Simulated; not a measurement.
Effect of the nuclear size on neutral roentgenium, [Rn] 5f14 6d10 7s1. Method: Dirac Kohn-Sham, relativistic LDA (MacDonald-Vosko exchange, VWN5 correlation), spin-unpolarised, spherical densities, finite nucleus; Fermi nuclear charge, rms radius 6.05 fm; computed with a radial shooting solver on a logarithmic mesh with Libxc functionals. The rms radius is varied about that value; shifts are against it.

rms radius (fm)	total energy shift (eV)	density at nucleus (e/bohr^3)	1s1/2 shift (meV)	2s1/2 shift (meV)	6s1/2 shift (meV)	6p1/2 shift (meV)	7s1/2 shift (meV)	6d5/2 shift (meV)	7p1/2 (empty) shift (meV)
4.9446	-818	3.752e+07	-291000	-61200	-304	-42.0	-31.7	5.83	-1.08
5.5257	-391	3.393e+07	-139000	-29200	-145	-20.1	-15.1	2.79	-0.519
6.0522	0	3.125e+07	0.000	0.000	0.000	0.000	0.000	0.000	0.000
6.2459	145	3.038e+07	51500	10800	53.8	7.48	5.59	-1.03	0.193
7.4442	1050	2.591e+07	374000	78300	389	54.5	40.4	-7.49	1.42

Slopes of the eigenvalues against <r^2> in GHz/fm^2, as finite differences over the two radii next to the reference (eigenvalue slopes, not the field-shift constants of lines): 1s1/2 5430000, 2s1/2 1140000, 6s1/2 5680, 6p1/2 787, 7s1/2 591, 6d5/2 -109, 7p1/2 (empty) 20.3.

Run times: 5 timed runs behind this needed 0.18 to 0.19 s of wall time each (median 0.18 s), on one thread (processor not recorded).
